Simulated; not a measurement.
CClNSi, SMILES `N#C[Si]Cl` (charge 0, multiplicity 1).

Cartesian coordinates (Å):
```xyz
4

N     -1.9255    -0.4147    -0.0006
C     -0.8574     0.0271    -0.0005
Si     0.7562     1.0066    -0.0003
Cl     2.0267    -0.6190     0.0014
```
Charge 0, spin multiplicity 1.

Give the natural occupations of the active orbitals, the CASSCF energy and the corrected energy for frozen-core fic-MRCISD+Q@CASSCF(6e,6o)/cc-pVTZ // PBE0-D3(BJ)/def2-TZVP.


```json
{
  "natural_occupations": "1.98, 1.94, 1.94, 0.06, 0.06, 0.02",
  "CASSCF energy": "-840.9383 Ha",
  "corrected_energy": "-841.4705 Ha",
  "weight_of_the_reference": "0.867"
}
```
